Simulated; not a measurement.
Species: the dubnium ion Db86+. Configuration: [Ar] 3d1 (the NIST ground configuration). Method: scalar-relativistic Kohn-Sham, r2SCAN, spin-polarised, spherical densities, finite nucleus; open shells are filled with parallel spins first (spin-orbit coupling, left out, can overturn this in heavy ions); meta-GGA in the generalised Kohn-Sham scheme; Fermi nuclear charge, rms radius 5.96 fm (estimated from 0.836 A^(1/3) + 0.57 fm); computed with a radial shooting solver on a logarithmic mesh with Libxc functionals.

Normalised radial functions P(r) = r R(r), r in bohr:

```
   r/bohr * 3d up, o 4s up (the largest magnitude, 3.15, reaches the edge; | marks zero, & curves that meet)
0.0008493                             *   o
 0.001071                             *    o
 0.001351                             *    o
 0.001703                             *     o
 0.002148                             *     o
 0.002688                             *      o
 0.003389                             *      o
 0.004274                             *      o
  0.00539                             *     o
 0.006798                             *    o
 0.008573                             *   o
  0.01081                             |&
  0.01353                           o |*
  0.01706                        o    | *
  0.02151                     o       |   *
  0.02713                   o         |      *
  0.03421                    o        |         *
  0.04315                        o    |              *
  0.05441                             |  o                *
  0.06808                             |         o             *
  0.08585                             |             o            *
   0.1083                             |         o               *
   0.1365                           o |                    *
   0.1722             o               |             *
   0.2172       o                     |      *
   0.2739           o                 | *
   0.3426                    o        |*
   0.4321                          o  *
   0.5449                             &
   0.6872                             &
```

3d up: eigenvalue -12383.1 eV, 0 radial nodes, <r> = 0.108 bohr, 90 % of the charge inside 0.165 bohr. 4s up (empty): eigenvalue -7993.9 eV, 3 radial nodes at r = 0.0118, 0.0505, 0.132 bohr, <r> = 0.220 bohr, 90 % of the charge inside 0.311 bohr.

Run time: the calculation behind this took 0.13 s (wall time) on one thread (processor not recorded).
